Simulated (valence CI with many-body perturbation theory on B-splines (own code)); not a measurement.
Questions on Rn⁴⁵⁺

Level of theory: valence CI with perturbative core correlation (CI+MBPT): five valence electrons over a frozen Dirac-Fock core [Kr], radial functions for each j: 7 s, 7 p, 8 d, 6 f, 4 g, 1 h, with the one-electron correlation potential Σ1 (screened to all orders), the two-electron term Σ2, the three-electron term Σ3, Breit, model QED; selected single and double excitations, second order for the rest (own B-spline code, finite nucleus).

No measured spectrum was set against this ion. As an estimate, large intervals hold to a few tenths of a per cent, small ones and those within an open d or f shell to about a per cent. The list stops below the first excitations out of the core. Only levels of the ground parity were solved; by the run's estimate the other parity begins above the list, which can be wrong where configurations are misplaced.

Levels are named by their leading jj configuration (3d3/2^4 stands for four electrons in 3d with j = 3/2), which in mixed levels can hold well under half, so a name can repeat and another be missing.

Rates and lifetimes use the calculated energies. Strong lines usually hold to 10 to 20 %, long lifetimes can be off by a factor of two.

What is the ground level?

(4d3/2^4 4d5/2) J=5/2, composition 26 % 4d⁵ ²D + 24 % 4d⁵ ⁴P + 18 % 4d⁵ ²F, g = 1.266.

How well does LS coupling describe the low levels?

Among the lowest 20 levels the leading LS term, summed over configurations, holds 49 % on average. For single configurations the figures are 49 % in LS and 98 % in jj coupling. Terms mix most in the J = 5/2 level at 0.00 eV, where the leading one holds 26 %.

What is the ionisation energy?

2358.8 eV; NIST lists 2357 ± 4 eV (theoretical).

Cost: the run behind this needed 4.1 min on one thread of Arm Neoverse V1. The host was shared with other jobs.
